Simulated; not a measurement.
Results of a calculation; reference values are marked as such.
Q: Valence configurations of Bh II (all share [Rn]). Level of theory: scalar-relativistic Kohn-Sham, PBEsol, spin-unpolarised, spherical densities, point nucleus (a radial shooting solver on a logarithmic mesh with Libxc functionals). Order these by energy: 5f14 6d4 7s1 7p1; 5f14 6d6; 5f14 6d2 7s1 7p3; 5f14 6d4 7s2; 5f14 6d3 7s2 7p1; 5f14 6d3 7s1 7p2; 5f13 6d4 7s1 7p2; 5f14 6d5 7s1; 5f14 6d4.5 7s1.5; 5f12 6d6 7s2.

A: From the lowest, in eV above it: 5f14 6d4 7s2 0.000; 5f14 6d4.5 7s1.5 1.081; 5f14 6d5 7s1 2.253; 5f14 6d6 4.849; 5f14 6d3 7s2 7p1 6.756; 5f14 6d4 7s1 7p1 8.269; 5f14 6d3 7s1 7p2 15.721; 5f14 6d2 7s1 7p3 24.698; 5f13 6d4 7s1 7p2 52.359; 5f12 6d6 7s2 75.017. NIST lists [Rn] 5f14 6d4 7s2 as the ground configuration; this level of theory agrees among the configurations tried. The energies are those of spherical spin-averaged densities, not of single terms.

Cost: 10 timed runs behind this took 0.2 to 0.22 s of wall time each (median 0.21 s), on one thread (processor not recorded).
